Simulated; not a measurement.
Reactions of `BC(=C)C[SiH3]`.

Gas-phase electronic energies from the program, PBE0-D4/def2-TZVP geometries. CBS: MP2 limit from def2 TZ/QZ plus the TZ coupled-cluster correction, frozen cores. This one scheme is used for every species. Functionals use def2-TZVPP. For Ga, Ge, Se outer-core shells are correlated without core-valence functions, which leaves a few kJ/mol of doubt a bond. Scalar relativity is left out up to krypton. Each species was taken in one conformer, which may not be the lowest.

```tsv
reaction	HF/CBS(def2) (kJ/mol)	ωB97X-V (kJ/mol)	CCSD(T)/CBS(def2) (kJ/mol)
`BC(=C)C[SiH3]` + `[OH][AlH][OH]` → `B[O][AlH][OH]` + `C=CC[SiH3]`	-141	-122	-118
`BC(=C)C[SiH3]` + `OCCO` → `BOCCO` + `C=CC[SiH3]`	-130	-119	-118
`BC(=C)C[SiH3]` + `O[SiH](F)[SeH]` → `F[SiH]([SeH])O[SiH3]` + `BC(=C)C`	-132	-103	-104
`BC(=C)C[SiH3]` + H₂ → `BC=C` + `C[SiH3]`	-89	-59	-56
`BC(=C)C[SiH3]` + `OB(O)O` → `OB(O)OC[SiH3]` + `BC=C`	75	85	92
`BC(=C)C[SiH3]` + `[NH2][GeH3]` → `B[NH][GeH3]` + `C=CC[SiH3]`	-128	-126	-125
`BC(=C)C[SiH3]` + `OCS[SiH3]` → `[SiH3]OCS[SiH3]` + `BC(=C)C`	-109	-87	-86
`BC(=C)C[SiH3]` + `C[O][Ga]([OH])[SH]` → `C[O][Ga]([SH])[O][SiH3]` + `BC(=C)C`	-133	-103	-102
`BC(=C)C[SiH3]` + `[SiH3][SiH]1[CH2][AlH]1` → `[SiH3][SiH2][SiH]1[CH2][AlH]1` + `BC(=C)C`	-9	-13	-13
`BC(=C)C[SiH3]` + `O=CO` → `O=COC[SiH3]` + `BC=C`	52	61	66
```

Largest T1 diagnostic: 0.016, for `O=CO`.

Wall times of runs on species here (2 to 14 atoms): PBE0-D4/def2-TZVPP single point (24 runs), 0.05 to 6 s each on 2 to 4 threads, plus one NVIDIA H100 GPU for 2 of the runs; PBE0-D4/def2-TZVP vibrational analysis (16 runs), 0.15 s to 3.8 min each on 2 to 4 threads. They ran on various AMD EPYC, Arm Neoverse and Intel Xeon processors (where recorded). Some hosts and some GPUs were shared, so the times are rough. The program was a development build.
